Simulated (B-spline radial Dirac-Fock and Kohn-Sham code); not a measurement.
# Scattering functions of Ag³⁺

System: Ag³⁺, [Kr] 4d8, inside a Watson sphere of charge -3 and radius 2.2 Å (a model of the Madelung potential; inside it an electron's potential energy is raised by 19.6 eV).

These are calculated numbers from a radial atomic solver; the model is Dirac-Fock orbitals of the configuration average with a finite nucleus. f₀ is the Fourier transform of the spherical electron density, S the Waller-Hartree incoherent function, and s = sin θ/λ.

```tsv
s (Å⁻¹)	f₀	S
0	44.000	0.000
0.05	43.529	0.491
0.1	42.185	1.811
0.15	40.160	3.613
0.2	37.704	5.551
0.25	35.069	7.423
0.3	32.461	9.169
0.35	30.023	10.804
0.4	27.831	12.359
0.45	25.913	13.850
0.5	24.262	15.277
0.6	21.638	17.907
0.7	19.661	20.178
0.8	18.056	22.084
0.9	16.635	23.686
1	15.303	25.066
1.1	14.026	26.292
1.2	12.807	27.409
1.4	10.620	29.394
1.6	8.868	31.103
1.8	7.568	32.570
2	6.651	33.828
2.5	5.352	36.261
3	4.568	37.994
3.5	3.864	39.273
4	3.209	40.224
5	2.206	41.448
6	1.635	42.139
```

f₀ starts at the number of electrons, 44, and has fallen to half at s ≈ 0.59 Å⁻¹. The sum of ⟨r²⟩ over the electrons is 25.92 bohr².
